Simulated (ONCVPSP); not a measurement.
## PBE ONCV dataset for P, non-relativistic all-electron reference.

| Quantity | Value |
| --- | --- |
| Element | phosphorus (P) |
| Generator | ONCVPSP 4.0.1 |
| Type | optimised norm-conserving Vanderbilt (ONCV) |
| Functional | PBE |
| Relativity | non-relativistic |
| Frozen core | [Ne] |
| Valence charge | 5 |
| Reference configuration | 3s2 3p3 |
| Partial waves | 3s: rc 1.25 bohr, ncon 4, nbas 8, qcut 6.5 1/bohr, 2 projectors, debl 2.8 Ha; 3p: rc 1.60 bohr, ncon 5, nbas 9, qcut 5.4 1/bohr, 2 projectors, debl 1.3 Ha; d scattering state at 0.2 Ha: rc 1.70 bohr, ncon 4, nbas 9, qcut 5.1 1/bohr, 2 projectors, debl 4 Ha |
| Local potential | polynomial inside 0.90 bohr (lpopt 5, dvloc0 0 Ha) |
| Core correction | Teter function, fcfact 3.75, rcfact 1.3 |

All-electron outer shells of the reference configuration (PBE, non-relativistic, ld1.x):

```
shell  level (eV)  outermost node (bohr)  outermost maximum (bohr)
   2s     -173.06                   0.14                      0.42
   2p     -124.51                      –                      0.36
   3s      -13.90                   0.66                      1.58
   3p       -5.52                   0.64                      1.83
```

(1) Estimate the cutoffs (Ha) at which the residual kinetic energy of the hardest occupied pseudo-wave falls to 1 and 0.1 mHa per electron.

(2) What does a ghost test show?

(3) Which valence shell sets the plane-wave cutoff?

(4) Tests: 3s2 3p2; 3s2 3p1; 3s2 3p0; 3s1 3p3. Which has the largest error in its energy relative to the reference configuration, and how large is it?

Answers

(1) 19 Ha and 99 Ha. The cutoffs count occupied waves only; projector 2 of the d channel, the hardest unoccupied one, needs 99 Ha at the loose tolerance.

(2) Ghosts flagged at negative energy: s at -168.9 eV; no localised positive-energy state flagged. A true bound ghost makes a file unfit for plane-wave use.

(3) 3s: 19 Ha for 1 mHa per electron, against 4 Ha for 3p.

(4) 3s2 3p0, with +35 meV (all-electron minus pseudo) on +58.65 eV.

The ONCVPSP run behind this took 3 s on one thread (processor not recorded).
